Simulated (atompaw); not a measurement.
**Logarithmic derivatives: S, PAW (atompaw)**

sulfur (S), PAW, made with atompaw 4.2.0.5 (PBEsol, scalar-relativistic). Core [He], reference 2s2 2p6 3s1.5 3p4.5. Waves: 2s (bound): rc 0.65 bohr; 3s (bound): rc 0.90 bohr; 2p (bound): rc 0.40 bohr; 3p (bound): rc 0.70 bohr. Local part: troulliermartins scheme with l = 2 at 0 Ry, radius 0.70 bohr. Core correction: smooth core density matched at 0.90 bohr. Augmentation charge: besselshape compensation charge, radius 0.75 bohr; PAW radius 0.90 bohr; waves and projectors: custom rrkj vanderbiltortho.

The phase is arctan(r·u′/u) with u = r·R(r), unwrapped; energies in Ry, scanned from -18 to 5 Ry. A pole is an energy at which the radial function vanishes at the test radius. The pseudo phase is shifted by a multiple of π to meet the all-electron one at the reference energy, and phase errors are pseudo minus all-electron; the curves can meet again beyond the range given. Levels narrower than the energy grid can be missing from the lists of poles.

Question: For each channel, where are the poles, and over which energies does the pseudopotential scatter like the atom?

Answer:

| channel | radius (bohr) | reference energy (Ry) | poles, all-electron | poles, pseudo | unbroken range about the reference energy with phases within 0.05 rad | phase error 1 Ry above the reference energy (rad) |
| --- | --- | --- | --- | --- | --- | --- |
| s | 0.90 | -1.29 | -13.77 | -13.76 | the whole range | +0.000 |
| p | 0.90 | -0.53 | -10.06 | -10.06 | the whole range | -0.000 |

Phases in the s channel:

| E (Ry) | all-electron | pseudo |
| --- | --- | --- |
| -18.00 | 0.731 | 0.734 |
| -17.52 | 0.477 | 0.481 |
| -17.04 | 0.040 | 0.043 |
| -16.56 | -0.529 | -0.527 |
| -16.08 | -0.966 | -0.966 |
| -15.60 | -1.220 | -1.220 |
| -15.12 | -1.370 | -1.370 |
| -14.64 | -1.465 | -1.465 |
| -14.16 | -1.530 | -1.530 |
| -13.68 | -1.579 | -1.578 |
| -13.20 | -1.616 | -1.615 |
| -12.72 | -1.645 | -1.645 |
| -12.24 | -1.670 | -1.670 |
| -11.76 | -1.692 | -1.691 |
| -11.28 | -1.710 | -1.710 |
| -10.80 | -1.727 | -1.726 |
| -10.32 | -1.742 | -1.741 |
| -9.84 | -1.756 | -1.755 |
| -9.36 | -1.769 | -1.768 |
| -8.88 | -1.781 | -1.781 |
| -8.40 | -1.793 | -1.793 |
| -7.92 | -1.805 | -1.805 |
| -7.44 | -1.817 | -1.816 |
| -6.96 | -1.828 | -1.828 |
| -6.48 | -1.840 | -1.839 |
| -6.00 | -1.851 | -1.851 |
| -5.52 | -1.863 | -1.863 |
| -5.04 | -1.875 | -1.875 |
| -4.56 | -1.888 | -1.887 |
| -4.08 | -1.901 | -1.901 |
| -3.60 | -1.914 | -1.914 |
| -3.12 | -1.929 | -1.928 |
| -2.64 | -1.944 | -1.944 |
| -2.16 | -1.959 | -1.959 |
| -1.68 | -1.976 | -1.976 |
| -1.20 | -1.994 | -1.994 |
| -0.72 | -2.014 | -2.014 |
| -0.24 | -2.035 | -2.035 |
| 0.24 | -2.058 | -2.058 |
| 0.72 | -2.083 | -2.083 |
| 1.20 | -2.110 | -2.110 |
| 1.68 | -2.141 | -2.140 |
| 2.16 | -2.174 | -2.173 |
| 2.64 | -2.212 | -2.210 |
| 3.12 | -2.254 | -2.251 |
| 3.60 | -2.301 | -2.297 |
| 4.08 | -2.354 | -2.349 |
| 4.56 | -2.415 | -2.408 |

Time and hardware: the atompaw run behind this took 1.4 s on one thread (processor not recorded).
